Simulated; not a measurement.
Values are calculated unless marked as measured or tabulated.
Hs, 108 electrons, occupied as [Rn] 5f14 6d6 7s2 (the NIST ground configuration). Level of theory: scalar-relativistic Kohn-Sham, SCAN, spin-polarised, spherical densities, finite nucleus; open shells are filled with parallel spins first (spin-orbit coupling, left out, can overturn this in heavy ions); meta-GGA in the generalised Kohn-Sham scheme; Fermi nuclear charge, rms radius 5.97 fm (estimated from 0.836 A^(1/3) + 0.57 fm) (a radial shooting solver on a logarithmic mesh with Libxc functionals).

Unscreened Slater integrals over Kohn-Sham orbitals (cm^-1). They are taken over the spin-up orbitals.

\begin{tabular}{lr}
integral & value \\ \hline
F0(6d,6d) & 96917 \\
F2(6d,6d) & 50266 \\
F4(6d,6d) & 33108 \\
F0(6d,7s) & 80249 \\
G2(6d,7s) & 29809 \\
F0(6d,5f) & 123850 \\
F2(6d,5f) & 34527 \\
F4(6d,5f) & 16846 \\
G1(6d,5f) & 12749 \\
G3(6d,5f) & 10881 \\
G5(6d,5f) & 8605.5 \\
F0(7s,7s) & 71739 \\
F0(7s,5f) & 92017 \\
G3(7s,5f) & 3716.5 \\
F0(5f,5f) & 247270 \\
F2(5f,5f) & 125090 \\
F4(5f,5f) & 82937 \\
F6(5f,5f) & 61438 \\
\end{tabular}

Derived for the open shells (J is the average intra-shell exchange parameter used in DFT+U). 6d: Racah B = F2/49 - 5 F4/441 = 650.5 cm^-1, C = 35 F4/441 = 2628 cm^-1, C/B = 4.04, F4/F2 = 0.659, J = (F2 + F4)/14 = 5955 cm^-1.

The run behind this took 0.44 s of wall time on one thread (processor not recorded).
